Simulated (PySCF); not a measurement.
PySCF input for BGeH₅O₂S, SMILES [GeH3][S]B(O)O, PBE/def2-TZVP. Coordinates come from a PBE0-D3(BJ)/def2-SVP optimisation. The structure was generated by enumeration, and PubChem lists no compound with its InChIKey, so it may never have been made. The values are those of a single conformer.

```python
import numpy as np
from pyscf import gto, scf, dft, lo
from pyscf.data import radii
from pyscf.prop.polarizability import rks as pol

mol = gto.M(
    atom='''
    Ge    1.35595061    0.60918665    0.00869139
    S     0.00416898   -1.12825532   -0.30914863
    B    -1.64674973   -0.37393284    0.08735157
    O    -2.66278731   -1.19798759    0.43586271
    O    -1.91083043    0.95360384    0.04731743
    H     0.77734597    1.83772122   -0.73111303
    H     1.48007576    0.93852406    1.50412743
    H     2.71295772    0.23223894   -0.59633107
    H    -2.39151271   -2.11514363    0.53063661
    H    -1.21329972    1.48950565   -0.34126530
    ''',
    basis='def2-TZVP',
    charge=0,
    spin=0,
    max_memory=1600,
    verbose=4,
)
mf = dft.RKS(mol, xc='pbe').density_fit(auxbasis='def2-universal-jkfit')
mf.grids.level = 3
mf.conv_tol = 1e-10
mf.max_cycle = 100
mf.kernel()
mf.analyze()

# [left out here: the lines that compute and print the populations, bond orders and multipoles]
```

Output:

```
[...]
MO #145 energy= 2.30144790650735   occ= 0
MO #146 energy= 2.32716025612314   occ= 0
MO #147 energy= 2.34860043958687   occ= 0
MO #148 energy= 2.35877678303513   occ= 0
MO #149 energy= 2.37843744467546   occ= 0
MO #150 energy= 2.45458957561135   occ= 0
MO #151 energy= 2.47504358790547   occ= 0
MO #152 energy= 2.52529127652768   occ= 0
MO #153 energy= 2.53567378539402   occ= 0
MO #154 energy= 2.57904285343079   occ= 0
MO #155 energy= 2.59041185531532   occ= 0
MO #156 energy= 2.59797076053873   occ= 0
MO #157 energy= 2.66303764970334   occ= 0
MO #158 energy= 2.68902824971333   occ= 0
MO #159 energy= 2.72041344579811   occ= 0
MO #160 energy= 2.73339974658959   occ= 0
MO #161 energy= 2.78778842055995   occ= 0
MO #162 energy= 2.81795087012612   occ= 0
MO #163 energy= 2.84811820058763   occ= 0
MO #164 energy= 2.85882434649368   occ= 0
MO #165 energy= 2.86850249276548   occ= 0
MO #166 energy= 2.90677294144318   occ= 0
MO #167 energy= 2.93856013221678   occ= 0
MO #168 energy= 3.13944801718027   occ= 0
MO #169 energy= 3.27447200151449   occ= 0
MO #170 energy= 3.48895094896762   occ= 0
MO #171 energy= 3.64587081596649   occ= 0
MO #172 energy= 3.87936086872639   occ= 0
MO #173 energy= 3.96027662155037   occ= 0
MO #174 energy= 4.19978180440153   occ= 0
MO #175 energy= 4.21399750084785   occ= 0
MO #176 energy= 4.46362800336311   occ= 0
MO #177 energy= 5.06033142877216   occ= 0
MO #178 energy= 5.10315038038554   occ= 0
MO #179 energy= 5.1466571807466    occ= 0
MO #180 energy= 5.18911143736888   occ= 0
MO #181 energy= 5.26043335358882   occ= 0
MO #182 energy= 5.32567043558791   occ= 0
MO #183 energy= 5.4411367495195    occ= 0
MO #184 energy= 5.45526302292679   occ= 0
MO #185 energy= 5.47185702540105   occ= 0
MO #186 energy= 5.501115494039     occ= 0
MO #187 energy= 5.55929815248086   occ= 0
MO #188 energy= 5.74196236252026   occ= 0
MO #189 energy= 5.90705747949198   occ= 0
MO #190 energy= 6.10586738444549   occ= 0
MO #191 energy= 6.23238857142295   occ= 0
MO #192 energy= 6.28731753671147   occ= 0
MO #193 energy= 6.33900520923168   occ= 0
MO #194 energy= 6.51382035171148   occ= 0
MO #195 energy= 6.5314459481379    occ= 0
MO #196 energy= 6.57029848283002   occ= 0
MO #197 energy= 6.59617876962724   occ= 0
MO #198 energy= 6.71689926516193   occ= 0
MO #199 energy= 6.78407725812239   occ= 0
MO #200 energy= 7.06631399909717   occ= 0
MO #201 energy= 7.07401808077772   occ= 0
MO #202 energy= 8.73951236173249   occ= 0
MO #203 energy= 9.00636287038161   occ= 0
MO #204 energy= 9.29283508758614   occ= 0
MO #205 energy= 15.0685032197817   occ= 0
MO #206 energy= 18.8865262575833   occ= 0
MO #207 energy= 43.0502556758942   occ= 0
MO #208 energy= 43.1949585230879   occ= 0
 ** Mulliken pop on meta-lowdin orthogonal AOs  **
 ** Mulliken pop  **
pop of  0 Ge 1s           1.99998
pop of  0 Ge 2s           1.99965
pop of  0 Ge 3s           1.99891
pop of  0 Ge 4s           1.19015
pop of  0 Ge 5s           0.00429
pop of  0 Ge 6s           0.00113
pop of  0 Ge 2px          1.99995
pop of  0 Ge 2py          1.99995
pop of  0 Ge 2pz          1.99995
pop of  0 Ge 3px          1.99980
pop of  0 Ge 3py          1.99980
pop of  0 Ge 3pz          1.99982
pop of  0 Ge 4px          0.81935
pop of  0 Ge 4py          0.74896
pop of  0 Ge 4pz          0.89118
pop of  0 Ge 5px          0.00724
pop of  0 Ge 5py          0.01013
pop of  0 Ge 5pz          0.00896
pop of  0 Ge 6px          0.00016
pop of  0 Ge 6py          0.00022
pop of  0 Ge 6pz          0.00019
pop of  0 Ge 3dxy         1.99877
pop of  0 Ge 3dyz         1.99888
pop of  0 Ge 3dz^2        1.99866
pop of  0 Ge 3dxz         1.99890
pop of  0 Ge 3dx2-y2      1.99878
pop of  0 Ge 4dxy         0.00287
pop of  0 Ge 4dyz         0.00338
pop of  0 Ge 4dz^2        0.00309
pop of  0 Ge 4dxz         0.00309
pop of  0 Ge 4dx2-y2      0.00238
pop of  0 Ge 5dxy         0.00120
pop of  0 Ge 5dyz         0.00137
pop of  0 Ge 5dz^2        0.00096
pop of  0 Ge 5dxz         0.00179
pop of  0 Ge 5dx2-y2      0.00094
pop of  0 Ge 6dxy         0.00040
pop of  0 Ge 6dyz         0.00025
pop of  0 Ge 6dz^2        0.00043
pop of  0 Ge 6dxz         0.00042
pop of  0 Ge 6dx2-y2      0.00103
pop of  0 Ge 4f-3         0.00031
pop of  0 Ge 4f-2         0.00027
pop of  0 Ge 4f-1         0.00043
pop of  0 Ge 4f+0         0.00097
pop of  0 Ge 4f+1         0.00025
pop of  0 Ge 4f+2         0.00007
pop of  0 Ge 4f+3         0.00077
pop of  1 S 1s            1.99999
pop of  1 S 2s            1.99961
pop of  1 S 3s            1.69239
pop of  1 S 4s            0.00270
pop of  1 S 5s            0.00022
pop of  1 S 2px           1.99981
pop of  1 S 2py           1.99983
pop of  1 S 2pz           1.99987
pop of  1 S 3px           1.23101
pop of  1 S 3py           1.50438
pop of  1 S 3pz           1.77168
pop of  1 S 4px           0.00631
pop of  1 S 4py           0.00165
pop of  1 S 4pz           0.00217
pop of  1 S 5px           0.00037
pop of  1 S 5py           0.00028
pop of  1 S 5pz           0.00031
pop of  1 S 6px           0.00010
pop of  1 S 6py           0.00012
pop of  1 S 6pz           0.00014
pop of  1 S 3dxy          0.00841
pop of  1 S 3dyz          0.00488
pop of  1 S 3dz^2         0.00484
pop of  1 S 3dxz          0.00154
pop of  1 S 3dx2-y2       0.00378
pop of  1 S 4dxy          0.00028
pop of  1 S 4dyz          0.00028
pop of  1 S 4dz^2         0.00018
pop of  1 S 4dxz          0.00016
pop of  1 S 4dx2-y2       0.00038
pop of  1 S 4f-3          0.00028
pop of  1 S 4f-2          0.00009
pop of  1 S 4f-1          0.00033
pop of  1 S 4f+0          0.00046
pop of  1 S 4f+1          0.00028
pop of  1 S 4f+2          0.00008
pop of  1 S 4f+3          0.00031
pop of  2 B 1s            1.99954
pop of  2 B 2s            0.68275
pop of  2 B 3s            0.00691
pop of  2 B 4s            0.00040
pop of  2 B 5s            0.00102
pop of  2 B 2px           0.70413
pop of  2 B 2py           0.64610
pop of  2 B 2pz           0.57995
pop of  2 B 3px           0.01535
pop of  2 B 3py           0.01329
pop of  2 B 3pz           0.00406
pop of  2 B 4px           0.00163
pop of  2 B 4py           0.00304
pop of  2 B 4pz           0.00047
pop of  2 B 3dxy          0.00337
pop of  2 B 3dyz          0.00541
pop of  2 B 3dz^2         0.00277
pop of  2 B 3dxz          0.00308
pop of  2 B 3dx2-y2       0.00344
pop of  2 B 4dxy          0.00096
pop of  2 B 4dyz          0.00016
pop of  2 B 4dz^2         0.00039
pop of  2 B 4dxz          0.00054
pop of  2 B 4dx2-y2       0.00087
pop of  2 B 4f-3          0.00059
pop of  2 B 4f-2          0.00037
pop of  2 B 4f-1          0.00112
pop of  2 B 4f+0          0.00092
pop of  2 B 4f+1          0.00077
pop of  2 B 4f+2          0.00024
pop of  2 B 4f+3          0.00027
pop of  3 O 1s            1.99993
pop of  3 O 2s            1.56638
pop of  3 O 3s            0.00320
pop of  3 O 4s            0.00097
pop of  3 O 5s            0.00003
pop of  3 O 2px           1.73661
pop of  3 O 2py           1.39741
pop of  3 O 2pz           1.74860
pop of  3 O 3px           0.00328
pop of  3 O 3py           0.00643
pop of  3 O 3pz           0.00252
pop of  3 O 4px           0.00035
pop of  3 O 4py           0.00029
pop of  3 O 4pz           0.00016
pop of  3 O 3dxy          0.00380
pop of  3 O 3dyz          0.00041
pop of  3 O 3dz^2         0.00279
pop of  3 O 3dxz          0.00244
pop of  3 O 3dx2-y2       0.00200
pop of  3 O 4dxy          0.00029
pop of  3 O 4dyz          0.00006
pop of  3 O 4dz^2         0.00032
pop of  3 O 4dxz          0.00019
pop of  3 O 4dx2-y2       0.00010
pop of  3 O 4f-3          0.00035
pop of  3 O 4f-2          0.00011
pop of  3 O 4f-1          0.00025
pop of  3 O 4f+0          0.00015
pop of  3 O 4f+1          0.00013
pop of  3 O 4f+2          0.00007
pop of  3 O 4f+3          0.00025
pop of  4 O 1s            1.99993
pop of  4 O 2s            1.56187
pop of  4 O 3s            0.00303
pop of  4 O 4s            0.00096
pop of  4 O 5s            0.00003
pop of  4 O 2px           1.67014
pop of  4 O 2py           1.50123
pop of  4 O 2pz           1.71664
pop of  4 O 3px           0.00389
pop of  4 O 3py           0.00527
pop of  4 O 3pz           0.00270
pop of  4 O 4px           0.00030
pop of  4 O 4py           0.00030
pop of  4 O 4pz           0.00021
pop of  4 O 3dxy          0.00218
pop of  4 O 3dyz          0.00082
pop of  4 O 3dz^2         0.00224
pop of  4 O 3dxz          0.00290
pop of  4 O 3dx2-y2       0.00307
pop of  4 O 4dxy          0.00012
pop of  4 O 4dyz          0.00006
pop of  4 O 4dz^2         0.00027
pop of  4 O 4dxz          0.00023
pop of  4 O 4dx2-y2       0.00028
pop of  4 O 4f-3          0.00041
pop of  4 O 4f-2          0.00019
pop of  4 O 4f-1          0.00021
pop of  4 O 4f+0          0.00020
pop of  4 O 4f+1          0.00007
pop of  4 O 4f+2          0.00008
pop of  4 O 4f+3          0.00015
pop of  5 H 1s            1.05573
pop of  5 H 2s            0.00343
pop of  5 H 3s            0.00077
pop of  5 H 2px           0.00030
pop of  5 H 2py           0.00134
pop of  5 H 2pz           0.00060
pop of  6 H 1s            1.03041
pop of  6 H 2s            0.00423
pop of  6 H 3s            0.00073
pop of  6 H 2px           0.00008
pop of  6 H 2py           0.00014
pop of  6 H 2pz           0.00214
pop of  7 H 1s            1.01746
pop of  7 H 2s            0.00424
pop of  7 H 3s            0.00040
pop of  7 H 2px           0.00158
pop of  7 H 2py           0.00022
pop of  7 H 2pz           0.00036
pop of  8 H 1s            0.62513
pop of  8 H 2s            0.00726
pop of  8 H 3s            0.00637
pop of  8 H 2px           0.00117
pop of  8 H 2py           0.00072
pop of  8 H 2pz           0.00153
pop of  9 H 1s            0.63389
pop of  9 H 2s            0.00648
pop of  9 H 3s            0.00590
pop of  9 H 2px           0.00124
pop of  9 H 2py           0.00094
pop of  9 H 2pz           0.00154
 [note: PySCF takes these on meta-Lowdin orbitals]
 ** Mulliken atomic charges  **
charge of    0Ge =      0.29959
charge of    1S =     -0.23947
charge of    2B =      0.31608
charge of    3O =     -0.47987
charge of    4O =     -0.47998
charge of    5H =     -0.06218
charge of    6H =     -0.03773
charge of    7H =     -0.02427
charge of    8H =      0.35782
charge of    9H =      0.35000
Dipole moment(X, Y, Z, Debye):  2.02719,  0.17888, -0.11338
Mulliken charges [ 0.0902 -0.3069  0.2288 -0.3417 -0.3382  0.006   0.023   0.0278  0.3171
  0.2938] spin [0. 0. 0. 0. 0. 0. 0. 0. 0. 0.]
lowdin charges [ 0.1515  0.4472 -1.287   0.2192  0.2231 -0.0537 -0.05   -0.0486  0.2071
  0.1912] spin [0. 0. 0. 0. 0. 0. 0. 0. 0. 0.]
meta_lowdin charges [ 0.2996 -0.2395  0.3161 -0.4799 -0.48   -0.0622 -0.0377 -0.0243  0.3578
  0.35  ] spin [0. 0. 0. 0. 0. 0. 0. 0. 0. 0.]
IAO charges [ 0.3901 -0.2448  0.355  -0.5216 -0.519  -0.0902 -0.065  -0.0499  0.3771
  0.3684] spin [0. 0. 0. 0. 0. 0. 0. 0. 0. 0.]
bond order Ge1-S2: Mayer 1.043, Wiberg (Lowdin) 1.416
bond order Ge1-B3: Mayer 0.030, Wiberg (Lowdin) 0.241
bond order S2-B3: Mayer 1.172, Wiberg (Lowdin) 1.704
bond order S2-O4: Mayer 0.008, Wiberg (Lowdin) 0.112
bond order B3-O4: Mayer 1.359, Wiberg (Lowdin) 2.037
bond order S2-O5: Mayer 0.013, Wiberg (Lowdin) 0.106
bond order B3-O5: Mayer 1.345, Wiberg (Lowdin) 2.025
bond order O4-O5: Mayer 0.020, Wiberg (Lowdin) 0.108
bond order Ge1-H6: Mayer 0.892, Wiberg (Lowdin) 0.938
bond order Ge1-H7: Mayer 0.914, Wiberg (Lowdin) 0.968
bond order Ge1-H8: Mayer 0.924, Wiberg (Lowdin) 0.966
bond order B3-H9: Mayer 0.024, Wiberg (Lowdin) 0.155
bond order O4-H9: Mayer 0.871, Wiberg (Lowdin) 0.942
bond order B3-H10: Mayer 0.020, Wiberg (Lowdin) 0.150
bond order O5-H10: Mayer 0.863, Wiberg (Lowdin) 0.936
dipole / D [ 2.0272  0.1789 -0.1134] traceless quadrupole (Buckingham) / D A [[-7.1764  6.6132  1.485 ]
 [ 6.6132  7.5301 -3.0463]
 [ 1.485  -3.0463 -0.3536]]
ESP charges [ 0.0906 -0.2962  0.4129 -0.5172 -0.4731 -0.0202  0.0066  0.0366  0.4063
  0.3537]
Isotropic polarizability 74.1298940071
Polarizability anisotropy 27.2661215982
 [note: PySCF forms this from the diagonal elements alone (xx 88.93, yy 75.87, zz 57.59 bohr^3); the off-diagonal ones (xy 9.46, xz -2.50, yz 0.43) are left out, so the rotation-invariant anisotropy is larger]
```

The calculation finished and met its thresholds.
